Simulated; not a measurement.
Species: Cm12+. Configuration: [Hg] 5f2 6p2.

Method: Dirac Kohn-Sham, exchange-only PBE, spin-unpolarised, spherical densities, finite nucleus; open shells fill j = l - 1/2 first; Fermi nuclear charge, rms radius 5.8153 fm; computed with a radial shooting solver on a logarithmic mesh with Libxc functionals.

Energy parts (eV):
part                   energy
total              -851634.88
kinetic            1067424.43
electron-nucleus  -2203568.63
Hartree             298248.75
exchange            -13739.43

Orbitals (lengths in bohr, moments of r in powers of bohr; r(90%) holds 90 % of the orbital's charge):
| orbital | occ. | eigenvalue (eV) | r(90%) | <r> | small-component weight |
|---|---|---|---|---|---|
| 1s1/2 | 2 | -128563.1 | 0.0238 | 0.01281 | 1.41e-01 |
| 2s1/2 | 2 | -24573.45 | 0.0840 | 0.05291 | 3.34e-02 |
| 2p1/2 | 2 | -23767.83 | 0.0724 | 0.04254 | 3.37e-02 |
| 2p3/2 | 4 | -19028.86 | 0.0868 | 0.05333 | 2.79e-02 |
| 3s1/2 | 2 | -6440.435 | 0.204 | 0.1380 | 1.16e-02 |
| 3p1/2 | 2 | -6066.277 | 0.196 | 0.1292 | 1.15e-02 |
| 3p3/2 | 4 | -4962.117 | 0.223 | 0.1486 | 9.85e-03 |
| 3d3/2 | 4 | -4366.989 | 0.199 | 0.1278 | 9.74e-03 |
| 3d5/2 | 6 | -4148.502 | 0.206 | 0.1334 | 9.33e-03 |
| 4s1/2 | 2 | -1830.679 | 0.428 | 0.2986 | 4.27e-03 |
| 4p1/2 | 2 | -1658.490 | 0.429 | 0.2960 | 4.17e-03 |
| 4p3/2 | 4 | -1363.984 | 0.481 | 0.3335 | 3.52e-03 |
| 4d3/2 | 4 | -1089.597 | 0.486 | 0.3283 | 3.31e-03 |
| 4d5/2 | 6 | -1036.180 | 0.501 | 0.3393 | 3.16e-03 |
| 4f5/2 | 6 | -675.1472 | 0.500 | 0.3243 | 2.82e-03 |
| 4f7/2 | 8 | -660.6898 | 0.507 | 0.3295 | 2.76e-03 |
| 5s1/2 | 2 | -566.5465 | 0.859 | 0.6102 | 1.45e-03 |
| 5p1/2 | 2 | -496.7585 | 0.893 | 0.6297 | 1.36e-03 |
| 5p3/2 | 4 | -421.6201 | 0.998 | 0.7046 | 1.13e-03 |
| 5d3/2 | 4 | -317.5336 | 1.10 | 0.7660 | 9.50e-04 |
| 5d5/2 | 6 | -305.7885 | 1.14 | 0.7893 | 9.03e-04 |
| 5f5/2 | 2 | -187.8163 | 1.43 | 0.9601 | 6.02e-04 |
| 5f7/2 | 0 | -185.6582 | 1.44 | 0.9727 | 5.89e-04 |
| 6s1/2 | 2 | -226.3223 | 1.67 | 1.204 | 4.77e-04 |
| 6p1/2 | 2 | -201.0169 | 1.78 | 1.277 | 4.30e-04 |
| 6p3/2 | 0 | -181.1963 | 1.96 | 1.406 | 3.70e-04 |

The highest occupied level is 5f5/2 at -187.82 eV. Summed over all electrons, <r^2> = 24.12 bohr^2, which gives a Langevin (diamagnetic) susceptibility term of -19.1 x 10^-6 cm^3/mol.

Cost: the run behind this needed 0.17 s of wall time on one thread (processor not recorded).
